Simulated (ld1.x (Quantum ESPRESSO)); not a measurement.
**At: TM pseudisation with PBE, scalar-relativistic reference atom.**

| Item | Value |
| --- | --- |
| Element | At |
| Generator | ld1.x (Quantum ESPRESSO) 7.5 |
| Type | norm-conserving Troullier–Martins (Kleinman–Bylander form) |
| Functional | PBE |
| Relativity | scalar-relativistic |
| Frozen core | [Xe] 4f14 5d10 |
| Valence charge | 7 |
| Reference configuration | 6s2 6p4 (charge +1) |
| Partial waves | 6p (bound): rc 1.60 bohr; 6d channel at 0.35 Ry: rc 1.45 bohr; 6s (bound): rc 1.55 bohr |
| Local potential | the s channel |
| Core correction | none |

All-electron outer shells of the reference configuration (PBE, scalar-relativistic, ld1.x):

```tsv
shell	level (eV)	outermost node (bohr)	outermost maximum (bohr)
6s	-27.87	0.93	1.70
6p	-14.47	1.07	2.13
```

(1) Estimate the cutoffs (Ry, on a coarse ladder) from which the occupation-weighted sum of valence levels, in a spherical-Bessel basis at the reference potential, stays within 10 and 1 mRy of its value at 400 Ry.

(2) Does the potential have ghost states?

(3) Which valence shell sets the plane-wave cutoff?

(4) Tests: 6s2 6p5; 6s2 6p3; 6s2 6p2; 6s1 6p5; 6s1 6p6; 6s2 6p4.5; 6s2 6p5.3. Which has the largest error in its energy relative to the reference configuration, and how large is it?

Answers

(1) 80 Ry and 160 Ry.

(2) Ghost states, extra bound levels that the all-electron valence spectrum of the same l lacks: p at -2366.7 eV, d at -6.6 eV. A true bound ghost makes a file unfit for plane-wave use.

(3) 6p: its level needs 100 Ry to come within 1 mRy, against 70 Ry for 6s.

(4) 6s1 6p6, with +57 meV (all-electron minus pseudo) on +2.38 eV.

Timing: the calculation behind this needed 3.1 s on one thread (processor not recorded).
